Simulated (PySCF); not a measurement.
This PySCF input asks for the NMR shieldings of SMILES O=[N+]([O-])c1ccccc1Cl, C$_{6}$H$_{4}$ClNO$_{2}$; the geometry comes from GFN2-xTB.

```python
import basis_set_exchange as bse
import numpy as np
from pyscf import gto, dft
from pyscf.prop import nmr

atoms = """
O     3.015761    0.258710   -0.542224
N     2.225741   -0.563747   -0.142960
O     2.507599   -1.699610    0.173240
C     0.832023   -0.192213   -0.049116
C    -0.104099   -1.219483   -0.138901
C    -1.453620   -0.942593   -0.080162
C    -1.875348    0.369383    0.084661
C    -0.953226    1.392683    0.195678
C     0.410678    1.128311    0.124354
Cl    1.515062    2.432746    0.301900
H     0.259044   -2.229049   -0.260951
H    -2.172738   -1.741941   -0.160440
H    -2.929223    0.596075    0.132607
H    -1.278332    2.410255    0.340150
"""
names = dict.fromkeys(["O", "N", "C", "Cl", "H"], "pcSseg-1")
basis = {el: gto.basis.parse(bse.get_basis(n, elements=[el], fmt="nwchem")) for el, n in names.items()}
mol = gto.M(atom=atoms, basis=basis, charge=0, verbose=0)
mf = dft.RKS(mol, xc="PBE0")
mf.grids.level = 2
mf.grids.alignment = dft.numint.BLKSIZE   # the property module wants whole blocks of grid points
mf.conv_tol = 1e-9
mf.kernel()

calc = nmr.RKS(mf)   # GIAO
C = mf.mo_coeff
Co = C[:, mf.mo_occ > 0]
resp = mf.gen_response(singlet=True, hermi=2)
def vind(x):   # induced exchange potential for any number of trial vectors
    d = np.einsum("pi,xij,qj->xpq", C, 2 * x.reshape(-1, C.shape[1], Co.shape[1]), Co, optimize=True)
    return np.einsum("xpq,pi,qj->xij", resp(d - d.transpose(0, 2, 1)), C, Co, optimize=True).ravel()
mo1, _ = nmr.rhf.solve_mo1(calc, with_cphf=vind)
sigma = calc.kernel(mo1)
for i, s in enumerate(sigma):   # ppm
    print("%2d %-2s %9.2f" % (i, mol.atom_pure_symbol(i), np.trace(s) / 3))
```

**Question.** What are the results?

**Answer.** 
```
 0 O    -325.33
 1 N    -126.10
 2 O    -306.94
 3 C      36.83
 4 C      51.19
 5 C      54.87
 6 C      46.99
 7 C      49.20
 8 C      43.25
 9 Cl    698.90
10 H      23.05
11 H      24.08
12 H      23.90
13 H      23.90
```

These numbers come from an equivalent density-fitted implementation of the same equations, which agrees with the script to about 0.01 ppm for H and up to a few tenths of a ppm for heavy atoms, so last digits may differ.

**Question.** Turn these shieldings into chemical shifts. Chemical shifts δ = σref − σ; ¹⁷O (σ = 336.08 ppm) vs H2O; ¹⁵N (σ = 267.73 ppm) against NH3; ¹³C (σ = 186.93 ppm), ¹H (σ = 31.72 ppm) vs TMS; ³⁵Cl (σ = 949.78 ppm) against HCl, all at this level.

**Answer.** Averaging equivalent atoms: O 0/2: 652.2; N 1: 393.8; C 3: 150.1; C 8: 143.7; C 6: 139.9; C 7: 137.7; C 4: 135.7; C 5: 132.1; Cl 9: 251; H 10: 8.67; H 13: 7.82; H 12: 7.82; H 11: 7.64 ppm. Unscaled 17O shifts of doubly bonded oxygen tend to come out too high, by tens of ppm or more. Experimental scales use liquid or dissolved standards, which lie at an offset from isolated NH3 (liquid NH3: subtract about 20 ppm) and H2O (liquid H2O: subtract about 36 ppm). Unscaled 15N shifts of sp2 nitrogen come out 20 to 40 ppm too high even then.

Size and cost of the density-fitted run: 197 basis functions, 26 s wall time on 1 thread of an x86-64 server CPU, shared host.
